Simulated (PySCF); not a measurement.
Geometry:
```csv
atom,x (Å),y (Å),z (Å)
In1,-0.189,0.288,-0.822
Te2,-0.952,-0.526,2.023
C3,0.732,0.406,2.975
C4,-0.012,-2.446,1.827
H5,1.612,0.295,2.329
H6,0.899,-0.049,3.958
H7,0.490,1.471,3.089
H8,0.962,-2.315,1.339
H9,0.100,-2.909,2.815
H10,-0.662,-3.062,1.192
C11,1.998,0.148,-0.550
C12,2.747,-0.031,-1.867
H13,2.219,-0.698,0.125
H14,2.349,1.056,-0.030
H15,3.841,-0.113,-1.730
H16,2.426,-0.941,-2.402
H17,2.579,0.815,-2.554
C18,-1.104,2.287,-0.797
C19,-0.718,3.136,0.407
H20,-2.199,2.176,-0.859
H21,-0.800,2.791,-1.731
H22,-1.132,4.160,0.361
H23,-1.086,2.699,1.352
H24,0.375,3.238,0.511
C25,-1.206,-1.413,-1.783
C26,-2.615,-1.686,-1.272
H27,-0.568,-2.306,-1.672
H28,-1.236,-1.199,-2.865
H29,-3.112,-2.519,-1.803
H30,-2.629,-1.956,-0.200
H31,-3.271,-0.806,-1.376
```

Geometry: PBE0-D3(BJ)/def2-SVP; GIAO shifts from PySCF 2.14.0 with density-fitted response routines, gas phase, scalar relativity only through the core potential, averaged over equivalent atoms.

At PBE0/pcSseg-1 (def2-TZVP on In, def2-TZVP on Te) (341 basis functions):
| atoms | δ (ppm) |
| --- | --- |
| C12/C19/C26 | 15.7 |
| C3/C4 | 4.8 |
| C11/C18/C25 | 2.6 |
| H5/H6/H7/H8/H9/H10 | 1.55 |
| H15/H16/H17/H22/H23/H24/H29/H30/H31 | 1.16 |
| H13/H14/H20/H21/H27/H28 | 0.47 |

References, each an isolated molecule treated in the same way: $^{13}$C (184.41 ppm), $^{1}$H (31.27 ppm) against TMS.

Q: What do these become at wB97X-D/pcSseg-1 (def2-TZVP on In, def2-TZVP on Te)?

A: 
```json
{"atoms": "C12/C19/C26", "δ at wB97X-D/pcSseg-1 (def2-TZVP on In, def2-TZVP on Te)": "15.4", "change": "-0.3"}
{"atoms": "C3/C4", "δ at wB97X-D/pcSseg-1 (def2-TZVP on In, def2-TZVP on Te)": "3.1", "change": "-1.7"}
{"atoms": "C11/C18/C25", "δ at wB97X-D/pcSseg-1 (def2-TZVP on In, def2-TZVP on Te)": "0.7", "change": "-1.9"}
{"atoms": "H5/H6/H7/H8/H9/H10", "δ at wB97X-D/pcSseg-1 (def2-TZVP on In, def2-TZVP on Te)": "1.45", "change": "-0.10"}
{"atoms": "H15/H16/H17/H22/H23/H24/H29/H30/H31", "δ at wB97X-D/pcSseg-1 (def2-TZVP on In, def2-TZVP on Te)": "1.11", "change": "-0.05"}
{"atoms": "H13/H14/H20/H21/H27/H28", "δ at wB97X-D/pcSseg-1 (def2-TZVP on In, def2-TZVP on Te)": "0.37", "change": "-0.10"}
```

Scale: $^{13}$C (σ = 184.54 ppm), $^{1}$H (σ = 31.38 ppm) vs TMS (reference shieldings calculated alike).

The largest change is at C11/C18/C25 (carbon bonded to C, In, 2 H). Cost: 341 basis functions. The order of the carbon signals is the same at both levels.

In, Te is described by an effective core potential, so it has no shielding of its own here; spin–orbit effects on the atoms bonded to it, which can be large, are absent, and the values of these neighbours are rough.

Of two timed runs behind this (inputs of 31 atoms), the shorter took 61 s of wall time and the longer 64 s, on 2 threads of AMD EPYC 9R45. The hosts were shared, so the times are rough.
